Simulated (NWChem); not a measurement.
Species: C₃H₃FO; SMILES O1C(F)=CC1

```xyz
8

F     -0.0614    -1.7629     0.0000
C      0.0890    -0.4573     0.0000
C      1.0794     0.4391     0.0000
C     -0.0353     1.4650     0.0000
O     -1.0176     0.3391     0.0000
H      2.1555     0.4484     0.0000
H     -0.1775     2.0626    -0.9037
H     -0.1775     2.0626     0.9037
```
Atoms are numbered in this order, from 1.

Coordinates come from a B3LYP/6-31G* (spherical d) optimisation.

Give the principal values of the shielding tensors (ppm) of F1, C2, C3, C4, O5 from BHandHLYP/pcSseg-1, GIAO (NWChem), with their diamagnetic and paramagnetic parts as GIAO splits them.


```
atom    σ11    σ22    σ33  isotropic  diamagnetic  paramagnetic
----  -----  -----  -----  ---------  -----------  ------------
F1    150.2  251.3  342.0      247.9        474.6        -226.8
C2    -69.4   60.2   67.7       19.5        247.2        -227.7
C3     58.5  127.3  140.1      108.6        253.4        -144.8
C4     86.1  108.9  151.1      115.4        245.0        -129.6
O5    102.0  170.3  198.2      156.9        393.0        -236.2
```
